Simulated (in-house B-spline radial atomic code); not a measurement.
# Response and correlation of Db VI (Db5+)

Closed shell [Rn] 5f14. Computed with a B-spline radial code for spherical atoms: Dirac-Hartree-Fock, relativistic RPA (time-dependent Dirac-Hartree-Fock) for the response and second-order many-body perturbation theory for correlation, no-pair Dirac-Coulomb Hamiltonian, finite nucleus.

| multipole (bohr³, bohr⁵, bohr⁷) | uncoupled | coupled RPA |
| --- | --- | --- |
| dipole | 5.0079 | ? |
| quadrupole | 4.7716 | 5.4215 |
| octupole | 22.427 | 28.122 |

Question: What is the coupled dipole polarisability?

Answer: 3.6942 atomic units, -26 % against the uncoupled value.

Question: Which subshells carry the dipole polarisability?

Answer: 6p3/2 58.9 %, 5f7/2 20.0 %, 5f5/2 12.3 %.

Question: What does the dipole shielding factor come to?

Answer: The dipole shielding factor is 0.956, against the exact N/Z = 100/105 = 0.952 of the non-relativistic theorem.

Dipole polarisability at imaginary frequency:

```json
{"u (Eh)": "0", "α(iu) (bohr³)": "3.694"}
{"u (Eh)": "0.294", "α(iu) (bohr³)": "3.593"}
{"u (Eh)": "0.735", "α(iu) (bohr³)": "3.164"}
{"u (Eh)": "1.47", "α(iu) (bohr³)": "2.331"}
{"u (Eh)": "2.2", "α(iu) (bohr³)": "1.727"}
{"u (Eh)": "2.94", "α(iu) (bohr³)": "1.32"}
{"u (Eh)": "4.41", "α(iu) (bohr³)": "0.847"}
{"u (Eh)": "5.88", "α(iu) (bohr³)": "0.5903"}
{"u (Eh)": "7.35", "α(iu) (bohr³)": "0.4349"}
{"u (Eh)": "10.3", "α(iu) (bohr³)": "0.2642"}
{"u (Eh)": "14.7", "α(iu) (bohr³)": "0.1511"}
{"u (Eh)": "22", "α(iu) (bohr³)": "0.07874"}
{"u (Eh)": "29.4", "α(iu) (bohr³)": "0.04921"}
{"u (Eh)": "44.1", "α(iu) (bohr³)": "0.02548"}
{"u (Eh)": "73.5", "α(iu) (bohr³)": "0.01091"}
{"u (Eh)": "147", "α(iu) (bohr³)": "0.003224"}
```

Question: What dispersion coefficients follow for two such ions (the dispersion part alone)?

Answer: C6 = (3/π)∫α(iu)²du = 21.69 hartree·bohr⁶ and C8 = 179.7 hartree·bohr⁸.

Lowest J = 1 odd-parity excitations:

```json
{"energy (eV)": "27.099", "oscillator strength": "0.0324", "leading channel": "5f7/2 → d5/2", "weight": "0.68"}
{"energy (eV)": "29.877", "oscillator strength": "0.122", "leading channel": "5f5/2 → d3/2", "weight": "0.707"}
{"energy (eV)": "30.758", "oscillator strength": "0.017", "leading channel": "5f5/2 → d5/2", "weight": "0.829"}
{"energy (eV)": "32.123", "oscillator strength": "0.000214", "leading channel": "6p3/2 → d3/2", "weight": "0.741"}
{"energy (eV)": "37.737", "oscillator strength": "0.013", "leading channel": "6p3/2 → s1/2", "weight": "0.756"}
{"energy (eV)": "39.669", "oscillator strength": "4.19", "leading channel": "6p3/2 → d5/2", "weight": "0.575"}
{"energy (eV)": "56.134", "oscillator strength": "0.0119", "leading channel": "5f7/2 → d5/2", "weight": "0.976"}
{"energy (eV)": "58.818", "oscillator strength": "0.0975", "leading channel": "5f5/2 → d3/2", "weight": "0.756"}
```

Second-order correlation energy by the highest angular momentum of the excited pair (hartree): s -0.05159, p -0.3578, d -1.042, f -1.829, g -2.65, h -0.8781, i -0.4099, k -0.2026.

Question: What is the second-order correlation energy at the partial-wave limit?

Answer: The listed waves sum to -7.4207 hartree; extrapolating the increments as (l + 1/2)⁻⁴ gives -7.8348 hartree, -2.13 eV per electron.

Run time: the run behind this needed 47 s of wall time on one thread (processor not recorded).
